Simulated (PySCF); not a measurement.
Al(H)2(Me) (CH₅Al), SMILES [CH3][AlH2]. Heavy atoms are numbered as in [AlH2:1][CH3:4]. Hydrogens are named by the atom that carries them.

The structure is a stationary point at PBE0-D3(BJ)/def2-TZVP.

Computed with ωB97X/def2-TZVPD (PySCF).

Mulliken values depend strongly on the basis, most of all with diffuse functions as here. ESP charges are fitted to the potential on shells at 1.4 to 2.0 van der Waals radii. Atomic charges (e), one atom of each kind:

```
atom        Mulliken    IAO  meta-Löwdin     ESP fit
----------  --------  -----  -----------  ----------
Al1 (AlH2)      0.51   0.82         0.61  (withheld)
H on Al1       -0.17  -0.23        -0.17  (withheld)
C4 (CH3)       -0.87  -0.83        -0.66  (withheld)
H on C4         0.22   0.16         0.13  (withheld)
```

**Question.** What belongs in the gaps? (An estimate is asked for; the answer gives what the named calculation found.)

**Answer.** 
- Al1 (AlH2), ESP fit: 0.92
- H on Al1, ESP fit: -0.32
- C4 (CH3), ESP fit: -0.70
- H on C4, ESP fit: 0.14
